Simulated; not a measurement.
Ionisation ladder of platinum, from Pt I to Pt XXII. Each ion is in the ground configuration listed by NIST, and IE = E(next ion) - E(this ion). Method: Dirac Kohn-Sham, relativistic LDA (MacDonald-Vosko exchange, VWN5 correlation), spin-unpolarised, spherical densities, finite nucleus; open shells fill j = l - 1/2 first; Fermi nuclear charge, rms radius 5.427 fm; computed with a radial shooting solver on a logarithmic mesh with Libxc functionals.

| species | configuration | IE, Delta-SCF (eV) | <r> HOMO (bohr) | IE, NIST (eV) | kind | error (eV) |
|---|---|---|---|---|---|---|
| Pt I | [Xe] 4f14 5d9 6s1 | 9.477 | 1.74 | 8.959 | exp. | +0.518 |
| Pt II | [Xe] 4f14 5d9 | 19.633 | 1.68 | 18.6 | exp. | +1.073 |
| Pt III | [Xe] 4f14 5d8 | 31.761 | 1.58 | 29 | theory | +2.761 |
| Pt IV | [Xe] 4f14 5d7 | 45.067 | 1.51 | 43 | theory | +2.067 |
| Pt V | [Xe] 4f14 5d6 | 59.363 | 1.45 | 56 | theory | +3.363 |
| Pt VI | [Xe] 4f14 5d5 | 74.519 | 1.40 | 75 | theory | -0.481 |
| Pt VII | [Xe] 4f14 5d4 | 92.671 | 1.33 | 91 | theory | +1.671 |
| Pt VIII | [Xe] 4f14 5d3 | 109.59 | 1.29 | 109 | theory | +0.6 |
| Pt IX | [Xe] 4f14 5d2 | 127.15 | 1.26 | 126 | theory | +1.1 |
| Pt X | [Xe] 4f14 5d1 | 145.28 | 1.22 | 145 | semi-emp. | +0.4 |
| Pt XI | [Xe] 4f14 | 219.75 | 1.04 | 220 | semi-emp. | -0.6 |
| Pt XII | [Kr] 4d10 4f14 5s2 5p5 | 241.40 | 1.03 | 245 | theory | -3.6 |
| Pt XIII | [Kr] 4d10 4f14 5s2 5p4 | 263.42 | 1.01 | 269 | theory | -5.6 |
| Pt XIV | [Kr] 4d10 4f14 5s2 5p3 | 285.78 | 1.000 | 293 | theory | -7.2 |
| Pt XV | [Kr] 4d10 4f14 5s2 5p2 | 329.50 | 0.928 | 332 | theory | -2.5 |
| Pt XVI | [Kr] 4d10 4f14 5s2 5p1 | 353.90 | 0.917 | 358 | theory | -4.1 |
| Pt XVII | [Kr] 4d10 4f14 5s2 | 416.88 | 0.494 | 392 | theory | +24.9 |
| Pt XVIII | [Kr] 4d10 4f13 5s2 | 457.94 | 0.855 | 445 | theory | +12.9 |
| Pt XIX | [Kr] 4d10 4f12 5s2 | 479.85 | 0.842 | 479 | theory | +0.8 |
| Pt XX | [Kr] 4d10 4f12 5s1 | 506.56 | 0.834 | 507 | theory | -0.4 |
| Pt XXI | [Kr] 4d10 4f12 | 564.16 | 0.469 | 550 | theory | +14.2 |
| Pt XXII | [Kr] 4d10 4f11 | 609.16 | 0.461 | 610 | theory | -0.8 |

Reference values: NIST Atomic Spectra Database (exp. = measured, semi-emp. = semi-empirical, theory = theoretical value adopted there). Errors are taken from the NIST values before rounding. The ionisation energy per charge of the ion left behind rises most, in proportion, at Pt XI ([Xe] 4f14), from 14.528 to 19.977 eV. Against the entries that are not theoretical the mean signed error is +2.9 % and the largest +5.8 %. Spin polarisation and multiplet splitting are left out, so open shells lie too high by an amount that depends on their filling.

Beside tabulated values, note that spin-unpolarised runs miss the spin-polarisation part of the exchange energy of open shells.

Cost: 23 timed runs behind this took 0.13 to 3.9 s of wall time each (median 0.16 s), on one thread (processor not recorded).
